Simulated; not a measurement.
All-electron atom: Pt3+ in [Xe] 4f14 5d5 6d2 (not the ground configuration).

All-electron calculation, non-relativistic Kohn-Sham, SCAN, spin-polarised, spherical densities, point nucleus; open shells are filled with parallel spins first (spin-orbit coupling, left out, can overturn this in heavy ions); meta-GGA in the generalised Kohn-Sham scheme; relativity is left out, which matters for an element this heavy. Program: a radial shooting solver on a logarithmic mesh with Libxc functionals.

Energy parts (hartree):
total: -17331.8983
kinetic: 17327.7911
electron-nucleus: -41143.0341
Hartree: 6817.7711
exchange-correlation: -334.4264

Orbitals (lengths in bohr, moments of r in powers of bohr; <r^-3> diverges for s and p1/2):
1s up: occ. 1; eigenvalue (hartree) -2619.863; <r^2> 0.0005036; <1/r> 77.45; <r> 0.01941
1s down: occ. 1; eigenvalue (hartree) -2619.862; <r^2> 0.0005036; <1/r> 77.45; <r> 0.01941
2s up: occ. 1; eigenvalue (hartree) -438.3320; <r^2> 0.007837; <1/r> 18.24; <r> 0.08177
2s down: occ. 1; eigenvalue (hartree) -438.3231; <r^2> 0.007837; <1/r> 18.24; <r> 0.08177
2p up: occ. 3; eigenvalue (hartree) -421.0708; <r^-3> 16760; <r^2> 0.005788; <1/r> 18.25; <r> 0.06914
2p down: occ. 3; eigenvalue (hartree) -421.0597; <r^-3> 16760; <r^2> 0.005788; <1/r> 18.25; <r> 0.06914
3s up: occ. 1; eigenvalue (hartree) -103.9724; <r^2> 0.04859; <1/r> 7.062; <r> 0.2065
3s down: occ. 1; eigenvalue (hartree) -103.9668; <r^2> 0.04858; <1/r> 7.062; <r> 0.2065
3p up: occ. 3; eigenvalue (hartree) -95.80272; <r^-3> 3635; <r^2> 0.04484; <1/r> 7.003; <r> 0.1970
3p down: occ. 3; eigenvalue (hartree) -95.79679; <r^-3> 3636; <r^2> 0.04484; <1/r> 7.003; <r> 0.1970
3d up: occ. 5; eigenvalue (hartree) -80.62121; <r^-3> 645.0; <r^2> 0.03469; <1/r> 6.925; <r> 0.1724
3d down: occ. 5; eigenvalue (hartree) -80.61107; <r^-3> 645.0; <r^2> 0.03469; <1/r> 6.925; <r> 0.1724
4s up: occ. 1; eigenvalue (hartree) -23.44854; <r^2> 0.2337; <1/r> 3.078; <r> 0.4555
4s down: occ. 1; eigenvalue (hartree) -23.43196; <r^2> 0.2337; <1/r> 3.077; <r> 0.4556
4p up: occ. 3; eigenvalue (hartree) -19.92167; <r^-3> 850.2; <r^2> 0.2407; <1/r> 2.985; <r> 0.4606
4p down: occ. 3; eigenvalue (hartree) -19.90321; <r^-3> 849.1; <r^2> 0.2406; <1/r> 2.984; <r> 0.4606
4d up: occ. 5; eigenvalue (hartree) -13.48932; <r^-3> 133.1; <r^2> 0.2558; <1/r> 2.797; <r> 0.4708
4d down: occ. 5; eigenvalue (hartree) -13.46568; <r^-3> 133.0; <r^2> 0.2554; <1/r> 2.797; <r> 0.4705
4f up: occ. 7; eigenvalue (hartree) -4.97337; <r^-3> 28.27; <r^2> 0.3065; <1/r> 2.436; <r> 0.5032
5s up: occ. 1; eigenvalue (hartree) -4.94954; <r^2> 1.208; <1/r> 1.269; <r> 1.040
4f down: occ. 7; eigenvalue (hartree) -4.93954; <r^-3> 28.43; <r^2> 0.3021; <1/r> 2.444; <r> 0.5003
5s down: occ. 1; eigenvalue (hartree) -4.76713; <r^2> 1.191; <1/r> 1.283; <r> 1.032
5p up: occ. 3; eigenvalue (hartree) -3.82574; <r^-3> 144.0; <r^2> 1.405; <1/r> 1.169; <r> 1.119
5p down: occ. 3; eigenvalue (hartree) -3.62902; <r^-3> 148.8; <r^2> 1.384; <1/r> 1.183; <r> 1.110
5d up: occ. 5; eigenvalue (hartree) -2.02059; <r^-3> 15.85; <r^2> 2.145; <1/r> 0.9400; <r> 1.371
6d up: occ. 2; eigenvalue (hartree) -0.66233; <r^-3> 2.263; <r^2> 14.29; <1/r> 0.3507; <r> 3.585

The highest occupied level is 6d up at -18.023 eV. Spin moment in Bohr magnetons: 7. The density falls to 0.001 e/bohr^3 at r = 4.91 bohr. The spin density at the nucleus is -4.257 e/bohr^3 (1s -0.180, 2s 0.271, 3s -0.578, 4s 1.383, 5s -5.154). The electron density at the nucleus is 3.404e+05 e/bohr^3.

Empty levels of this run are not shown, since the potential may be unsettled where no density lies.

The run behind this needed 0.29 s on one thread (processor not recorded).
